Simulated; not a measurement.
`C[SiH](C)[SiH2]F` + H–F → `C[SiH](F)[SiH2]F` + CH₄ at 700 K and 1 bar (ligand exchange at the Si–C bond).

Gas-phase electronic energies from the program, PBE0-D4/def2-TZVP geometries. CCSD(T)/CBS is the MP2 limit (def2-TZVPP, def2-QZVPP) plus CCSD(T) − MP2 in def2-TZVPP, frozen cores. This one scheme is used for every species. Each species was taken in one conformer, which may not be the lowest.

```json
{"species": "`C[SiH](C)[SiH2]F`", "CCSD(T)/CBS energy (Eh)": "-759.55313", "H − E (kJ/mol)": "369.7", "S (J/(mol·K))": "542.0"}
{"species": "H–F", "CCSD(T)/CBS energy (Eh)": "-100.39570", "H − E (kJ/mol)": "45.2", "S (J/(mol·K))": "198.5"}
{"species": "`C[SiH](F)[SiH2]F`", "CCSD(T)/CBS energy (Eh)": "-819.53717", "H − E (kJ/mol)": "266.8", "S (J/(mol·K))": "503.9"}
{"species": "CH₄", "CCSD(T)/CBS energy (Eh)": "-40.46206", "H − E (kJ/mol)": "145.9", "S (J/(mol·K))": "224.0"}
```

H − E and S are ideal-gas, rigid-rotor, harmonic terms from PBE0-D4/def2-TZVP, for one conformer and one mirror image of each species. 1 Eh = 2625.50 kJ/mol, R = 8.31446 J/(mol·K).

Task: By hand: ΔE, ΔH, ΔS and ΔG.

Result: ΔE = (-819.53717) + (-40.46206) − (-759.55313) − (-100.39570) = -0.05040 Eh = -132.3 kJ/mol. Δ(H − E) = 266.8 + 145.9 − 369.7 − 45.2 = -2.2, so ΔH = -134.5 kJ/mol. ΔS = 503.9 + 224.0 − 542.0 − 198.5 = -12.6 J/(mol·K). ΔG = -134.5 − 700 × (-12.6)/1000 = -125.7 kJ/mol.

Task: By hand: the equilibrium constant, and the temperature at which ΔG would vanish if ΔH and ΔS stayed fixed.

Result: log₁₀ K = −ΔG/(RT ln 10) = 9.4. ΔG = 0 at ΔH/ΔS = 10675 K, far beyond where these terms or the molecules hold.

The number of gas molecules stays the same, so ΔS is small and ΔH decides. A doubt of 5 kJ/mol in ΔE shifts log₁₀ K by 0.4 here. Other conformers and mirror images would add mixing entropy, several J/(mol·K) or more a flexible species. Modes under 60 cm⁻¹, often nearly free rotors, make the harmonic entropy too high. These are equilibria of isolated gas molecules and say nothing of rates. Largest T1 diagnostic: 0.012 (customary marks: 0.02 for closed shells, 0.045 for open ones).

Wall times of runs on species here (2 to 14 atoms): PBE0-D4/def2-TZVPP single point (4 runs), 0.15 to 7.5 s each on 2 to 4 threads; CCSD(T)/def2-QZVPP single point (2 runs), 0.75 to 4.8 s each on 2 threads; PBE0-D4/def2-TZVP relaxation (4 runs), 0.76 to 58 s each on 2 to 4 threads; MP2/def2-QZVPP single point (2 runs), 20 to 56 s each on 4 threads; PBE0-D4/def2-TZVP vibrational analysis (4 runs), 1.2 s to 6.3 min each on 2 to 4 threads; CCSD(T)/def2-TZVPP single point (4 runs), 0.25 s to 24 min each on 2 to 4 threads. They ran on Arm Neoverse N1 or Arm Neoverse V1 (where recorded). Some hosts were shared, and the program was a development build.
